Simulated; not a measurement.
Input and output for C3H7F2Ga (`C[CH](C)[Ga]([F])[F]`).

```yaml
crystal:
  periodic: [false, false, false]
  atoms:
    - {symbol: C, position_ang: [-0.903095, -0.324994, 1.587563]}
    - {symbol: C, position_ang: [0.386091, 0.210078, 0.289914]}
    - {symbol: C, position_ang: [1.232566, -1.271051, -0.558816]}
    - {symbol: Ga, position_ang: [-0.581831, 1.755576, -1.350807]}
    - {symbol: F, position_ang: [0.097253, 1.967243, -3.421043]}
    - {symbol: F, position_ang: [-2.236606, 3.129569, -0.943299]}
    - {symbol: H, position_ang: [-0.306606, -1.091155, 2.552614]}
    - {symbol: H, position_ang: [-1.895405, -1.080950, 1.029458]}
    - {symbol: H, position_ang: [-1.493024, 0.739973, 2.204026]}
    - {symbol: H, position_ang: [1.346634, 0.963525, 0.915001]}
    - {symbol: H, position_ang: [0.328036, -2.063915, -1.207374]}
    - {symbol: H, position_ang: [1.857847, -2.052229, 0.375493]}
    - {symbol: H, position_ang: [2.168140, -0.881695, -1.472718]}
basis:
  gaussian: {orbitals: STO-3G}
hamiltonian: {xc: {name: CAM-B3LYP}, dispersion: d4}
output: {forces: true}
```

```sh
$ dft run in.yaml --threads 4 --pin off --events-out ev --progress --plain --max-ram 11315MiB
```

Output, abridged:

```
Functional definition: CAM-B3LYP
620 factors; integrals over basis functions are off by at most 5.8e-5 eV
225 factors; integrals over basis functions are off by at most 2.6e-6 eV
mean field evaluation 1: about -59081.9189 eV, gradient 2.0e2 eV
mean field evaluation 2: about -59936.5763 eV, gradient 1.4e2 eV
mean field evaluation 4: about -59446.1572 eV, gradient 3.1e2 eV
mean field evaluation 8: about -60128.7010 eV, gradient 2.3e2 eV
mean field evaluation 16: about -60286.7456 eV, gradient 4.1e0 eV
mean field evaluation 32: about -60286.6364 eV, gradient 6.2e-6 eV
mean field -60286.63637774 eV, -2215.4930231320 hartree, gradient 6.2e-6 eV, S^2 0.000000; 6 other end points of the search recorded, 0 dependent functions left out
reference -60286.63648962 eV, -2215.4930272437 hartree; 37, 37 occupied and 13, 13 virtual orbitals, 620 factors
Total energy: -60286.85000610 eV, -2215.5008738297 hartree
Atom 0 at    -0.903095    -0.324994     1.587563 Å, force    -0.586082    -0.709898     0.731172 eV/Å
Atom 1 at     0.386091     0.210078     0.289914 Å, force     0.882176    -0.300069     1.042888 eV/Å
Atom 2 at     1.232566    -1.271051    -0.558816 Å, force     0.324455    -1.109865    -0.198662 eV/Å
Atom 3 at    -0.581831     1.755576    -1.350807 Å, force    -0.253883     1.543310    -0.970254 eV/Å
Atom 4 at     0.097253     1.967243    -3.421043 Å, force    -1.833927    -0.550905     4.745286 eV/Å
Atom 5 at    -2.236606     3.129569    -0.943299 Å, force     3.719561    -3.316040    -1.151518 eV/Å
Atom 6 at    -0.306606    -1.091155     2.552614 Å, force    -2.357822     3.227542    -4.078545 eV/Å
Atom 7 at    -1.895405    -1.080950     1.029458 Å, force     4.238546     3.200759     2.164133 eV/Å
Atom 8 at    -1.493024     0.739973     2.204026 Å, force     2.619853    -4.304391    -2.720486 eV/Å
Atom 9 at     1.346634     0.963525     0.915001 Å, force    -3.804339    -3.105703    -2.425252 eV/Å
Atom 10 at     0.328036    -2.063915    -1.207374 Å, force     3.651349     3.451658     2.765641 eV/Å
Atom 11 at     1.857847    -2.052229     0.375493 Å, force    -2.632831     3.358869    -3.795108 eV/Å
Atom 12 at     2.168140    -0.881695    -1.472718 Å, force    -3.967055    -1.385267     3.890704 eV/Å
Dipole moment:     0.089245    -0.249633     0.200750 e Å
```

Hardware: 4 threads of an Arm Neoverse V1 on a shared host. Wall time 4.5 s, peak host memory 0.15 GiB.
